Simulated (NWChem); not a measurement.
# GaNH6O2; SMILES of its parts N.[OH][GaH][OH]

```xyz
10

Ga     0.2627     0.0488    -0.4266
H      0.4329     0.0283    -1.9878
O      0.4909     1.5973     0.5048
H      1.2210     1.5637     1.1292
O      0.6282    -1.4256     0.5766
H      1.1829    -2.0777     0.1404
N     -1.7862     0.0680     0.0316
H     -1.9422    -0.7478     0.6253
H     -2.4856     0.0864    -0.7083
H     -1.8674     0.9109     0.6039
```
Atoms are numbered in this order, from 1.

Level: PBE0/def2-SVP (NWChem), optimised geometry, unscaled harmonic frequencies. 

List the harmonic frequencies with IR intensities, and the thermochemistry.


```json
[
 {"frequency (cm⁻¹)": "29", "IR intensity (km/mol)": "53.5"},
 {"frequency (cm⁻¹)": "112", "IR intensity (km/mol)": "51.9"},
 {"frequency (cm⁻¹)": "168", "IR intensity (km/mol)": "8.7"},
 {"frequency (cm⁻¹)": "182", "IR intensity (km/mol)": "7.4"},
 {"frequency (cm⁻¹)": "188", "IR intensity (km/mol)": "60.4"},
 {"frequency (cm⁻¹)": "241", "IR intensity (km/mol)": "30.3"},
 {"frequency (cm⁻¹)": "379", "IR intensity (km/mol)": "44.5"},
 {"frequency (cm⁻¹)": "527", "IR intensity (km/mol)": "48.3"},
 {"frequency (cm⁻¹)": "579", "IR intensity (km/mol)": "26.1"},
 {"frequency (cm⁻¹)": "650", "IR intensity (km/mol)": "29.3"},
 {"frequency (cm⁻¹)": "653", "IR intensity (km/mol)": "104.1"},
 {"frequency (cm⁻¹)": "662", "IR intensity (km/mol)": "125.9"},
 {"frequency (cm⁻¹)": "675", "IR intensity (km/mol)": "134.6"},
 {"frequency (cm⁻¹)": "781", "IR intensity (km/mol)": "102.3"},
 {"frequency (cm⁻¹)": "795", "IR intensity (km/mol)": "112.5"},
 {"frequency (cm⁻¹)": "1144", "IR intensity (km/mol)": "224.0"},
 {"frequency (cm⁻¹)": "1598", "IR intensity (km/mol)": "26.1"},
 {"frequency (cm⁻¹)": "1631", "IR intensity (km/mol)": "22.2"},
 {"frequency (cm⁻¹)": "1968", "IR intensity (km/mol)": "201.5"},
 {"frequency (cm⁻¹)": "3487", "IR intensity (km/mol)": "17.3"},
 {"frequency (cm⁻¹)": "3620", "IR intensity (km/mol)": "71.7"},
 {"frequency (cm⁻¹)": "3651", "IR intensity (km/mol)": "52.6"},
 {"frequency (cm⁻¹)": "3932", "IR intensity (km/mol)": "46.9"},
 {"frequency (cm⁻¹)": "3934", "IR intensity (km/mol)": "41.8"}
]
```

```
Quantity                                                                           Result
-----------------------------------------------------------------------  ----------------
zero-point energy                                                           45.1 kcal/mol
thermal correction to the enthalpy at 298.15 K (with zero-point energy)     50.8 kcal/mol
heat capacity Cv                                                         26.4 cal/(mol K)
entropy at 298.15 K and 1 atm (symmetry number 1)                        88.1 cal/(mol K)
dipole moment                                                                      3.47 D
```

Rigid rotor and harmonic oscillator; modes under 100 cm⁻¹ make the entropy uncertain.
